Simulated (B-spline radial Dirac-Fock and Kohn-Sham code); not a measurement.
**Form factor and incoherent scattering function of Np⁷⁺**

System: the Np⁷⁺ ion, [Xe] 4f14 5d10 5f1 6s2 6p5.

The computed values come from a radial B-spline solver: configuration-average Dirac-Fock orbitals. f₀ is the Fourier transform of the spherical electron density, S the Waller-Hartree incoherent function, and s = sin θ/λ. The electron scattering factor follows from the Mott-Bethe formula f_e = 0.023934 Å⁻¹·(Z − f₀)/s².

```tsv
s (Å⁻¹)	f₀	S	f_e (Å)
0	86.000	0.000	–
0.05	85.329	0.650	73.439
0.1	83.411	2.402	22.949
0.15	80.505	4.808	13.292
0.2	76.954	7.445	9.601
0.25	73.108	10.070	7.618
0.3	69.246	12.593	6.317
0.35	65.553	14.977	5.363
0.4	62.119	17.201	4.619
0.45	58.962	19.263	4.023
0.5	56.064	21.190	3.536
0.6	50.905	24.794	2.799
0.7	46.410	28.209	2.276
0.8	42.459	31.436	1.890
0.9	38.991	34.438	1.596
1	35.943	37.195	1.366
1.1	33.245	39.690	1.182
1.2	30.826	41.921	1.033
1.4	26.624	45.721	0.811
1.6	23.115	48.942	0.653
1.8	20.256	51.839	0.537
2	18.018	54.514	0.449
2.5	14.513	60.390	0.301
3	12.449	65.055	0.214
3.5	10.678	68.523	0.161
4	9.015	71.109	0.126
5	6.514	74.780	0.083
6	5.215	77.331	0.058
```

f₀ starts at the number of electrons, 86, and has fallen to half at s ≈ 0.79 Å⁻¹. The sum of ⟨r²⟩ over the electrons is 36.87 bohr². For an ion f_e diverges as s goes to zero, because of the net charge.
